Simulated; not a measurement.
Results of a calculation; reference values are marked as such.
Isoelectronic series with 11 electrons, each ion in its NIST ground configuration. Code: a radial shooting solver on a logarithmic mesh with Libxc functionals. Model: Dirac Kohn-Sham, PBE, spin-unpolarised, spherical densities, finite nucleus; Fermi nuclear charge, rms radius of each element as measured or else 0.836 A^(1/3) + 0.57 fm. Total energies (hartree) and mean radii <r> (bohr):

ion    configuration  E (hartree)   3s1/2    2p3/2
In38+       [Ne] 3s1  -4612.08858  0.3028   0.1112
Sb40+       [Ne] 3s1  -5028.17463  0.2885   0.1063
I42+        [Ne] 3s1  -5464.07303  0.2753   0.1018
Cs44+       [Ne] 3s1   -5920.1195  0.2631  0.09771
La46+       [Ne] 3s1   -6396.6711  0.2519  0.09389
Pr48+       [Ne] 3s1   -6894.1138  0.2415  0.09035
Pm50+       [Ne] 3s1   -7412.8509  0.2318  0.08706
Eu52+       [Ne] 3s1   -7953.3076  0.2228  0.08399
Tb54+       [Ne] 3s1   -8516.0332  0.2143  0.08111
Ho56+       [Ne] 3s1   -9101.4220  0.2064  0.07842
Tm58+       [Ne] 3s1   -9710.1249  0.1989  0.07589
Lu60+       [Ne] 3s1  -10342.6236  0.1919  0.07351
Ta62+       [Ne] 3s1  -10999.7109  0.1852  0.07127
Re64+       [Ne] 3s1  -11681.9636  0.1789  0.06915
Ir66+       [Ne] 3s1  -12390.1304  0.1729  0.06714
Au68+       [Ne] 3s1  -13125.0209  0.1672  0.06524
Tl70+       [Ne] 3s1  -13887.4948  0.1618  0.06343
Bi72+       [Ne] 3s1  -14678.4844  0.1566  0.06172
At74+       [Ne] 3s1  -15499.0774  0.1517  0.06008

Time and hardware: 19 timed runs behind this took 0.06 s of wall time each, on one thread (processor not recorded).
